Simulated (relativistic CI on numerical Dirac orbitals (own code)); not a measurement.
**Calculated levels, Pa²⁴⁺**

Method of calculation: Dirac-Coulomb-Breit CI, separate exchange-only KLI orbitals for each configuration, a model potential for QED, unscaled Slater integrals (own radial code, finite nucleus).

Configuration list (outside the closed core [Kr] 4d10): 4f14 5s2 5p5, 4f14 5s 5p6, 4f14 5s2 5p4 5d, 4f14 5s 5p5 5d, 4f14 5s2 5p4 5f, 4f13 5s2 5p6, 4f14 5s 5p5 5f, 4f14 5s2 5p4 5g, 4f14 5p6 5d, 4f14 5s2 5p4 6s, 4f14 5s 5p4 5d2, 4f14 5s 5p5 5g, 4f14 5s2 5p3 5d 5f, 4f14 5p5 5d2, 4f14 5p4 5d3, 4f14 5p4 5d2 5f, 4f13 5p6 5d2. Double excitations out of closed p, d and f shells are left out; levels of such configurations are missing from the list, as are those of other unlisted configurations, and high levels can miss mixing partners. These lack a partner that the ground configuration has and come out too high: 4f14 5s2 5p4 5g, 4f14 5s2 5p4 6s.

The lowest level is 4f14 5s2 5p5 2P°_3/2, with 100 % of that term; Hund's rules for 4f14 5s2 5p5 give 2P° with J = 3/2, in agreement.

```csv
No.,Configuration,Term,J,E (cm⁻¹),%,Next component (%),jj configuration (%)
1,4f14 5s2 5p5,2P°,3/2,0,100,,5p3/2^3 (100)
2,4f14 5s2 5p5,2P°,1/2,489053,99,,5p1/2 5p3/2^4 (99)
3,4f14 5s2 5p4 5d,4D,3/2,756052,36,32 2D,5p3/2^2 5d3/2 (99)
4,4f14 5s2 5p4 5d,4D,5/2,767004,43,19 2D,5p3/2^2 5d3/2 (92)
5,4f14 5s2 5p4 5d,4P,1/2,767410,45,30 2P,5p3/2^2 5d3/2 (94)
6,4f14 5s2 5p4 5d,4F,7/2,780416,32,32 2F,5p3/2^2 5d3/2 (97)
7,4f14 5s2 5p4 5d,2D,3/2,823313,63,18 4F,5p3/2^2 5d3/2 (94)
8,4f14 5s2 5p4 5d,2F,7/2,846015,49,41 4D,5p3/2^2 5d5/2 (97)
9,4f14 5s2 5p4 5d,4F,9/2,852347,69,30 2G,5p3/2^2 5d5/2 (99)
10,4f14 5s2 5p4 5d,2P,1/2,854467,48,24 2S,5p3/2^2 5d5/2 (86)
11,4f14 5s2 5p4 5d,2D,5/2,915585,51,23 4P,5p3/2^2 5d5/2 (99)
12,4f14 5s2 5p4 5d,2D,3/2,941838,35,33 2P,5p3/2^2 5d5/2 (91)
13,4f14 5s2 5p4 5d,2D,5/2,960335,47,19 2F,5p3/2^2 5d5/2 (87)
14,4f14 5s 5p6,2S,1/2,1038342,74,16 4f14 5s2 5p4 5d 4P,5s (74)
15,4f14 5s2 5p4 5d,4D,1/2,1220677,79,16 2P,5p1/2 5p3/2^3 5d3/2 (97)
16,4f14 5s2 5p4 5d,4D,3/2,1243250,35,28 4F,5p1/2 5p3/2^3 5d3/2 (94)
17,4f14 5s2 5p4 5d,4F,5/2,1264337,46,37 2F,5p1/2 5p3/2^3 5d3/2 (98)
18,4f14 5s2 5p4 5d,2G,7/2,1270871,59,25 2F,5p1/2 5p3/2^3 5d3/2 (99)
19,4f14 5s2 5p4 5d,4D,7/2,1322194,42,39 4F,5p1/2 5p3/2^3 5d5/2 (99)
20,4f14 5s2 5p4 5d,2P,3/2,1338033,52,31 4P,5p1/2 5p3/2^3 5d5/2 (93)
21,4f14 5s2 5p4 5d,2F,5/2,1348805,48,21 4P,5p1/2 5p3/2^3 5d5/2 (98)
22,4f14 5s2 5p4 5d,2S,1/2,1352710,43,24 2P,5p1/2 5p3/2^3 5d3/2 (84)
23,4f14 5s2 5p4 5d,2D,5/2,1352859,58,15 4P,5p1/2 5p3/2^3 5d3/2 (77)
24,4f14 5s2 5p4 5d,2G,9/2,1353012,69,30 4F,5p1/2 5p3/2^3 5d5/2 (99)
25,4f14 5s2 5p4 5d,2P,3/2,1354972,52,24 2D,5p1/2 5p3/2^3 5d3/2 (84)
26,4f14 5s2 5p4 5d,2D,5/2,1366151,53,30 2F,5p1/2 5p3/2^3 5d5/2 (81)
27,4f14 5s2 5p4 5d,2F,7/2,1383871,76,12 4F,5p1/2 5p3/2^3 5d5/2 (98)
28,4f14 5s2 5p4 5d,2D,3/2,1463839,68,13 4F,5p1/2 5p3/2^3 5d5/2 (84)
29,4f14 5s2 5p4 5d,2P,1/2,1496608,73,23 2S,5p1/2 5p3/2^3 5d5/2 (89)
30,4f14 5s 5p5 5d,4P°,1/2,1780944,87,10 4D°,5s 5p3/2^3 5d3/2 (95)
```

Energies count from the lowest computed level; ° marks odd parity. Filled j subshells are mostly left out of the jj labels.

The mean weight of the leading LS term, summed over parents, in these 30 levels is 58 %, and that of the leading jj configuration (from the same eigenvectors) 93 %, so jj coupling describes them better and the LS labels are nominal.

At this charge energies of transitions that change n are usually good to better than 1 %, and those within a shell (Δn = 0) to a few per cent.

LS names give the leading component of a level, which can be under half, so a name can repeat, a term be missing and a line seem to break the LS rules.

Run time: the calculation behind this took 1.7 s on one thread of Intel Xeon 6975P-C (Granite Rapids). The host was shared with other jobs.
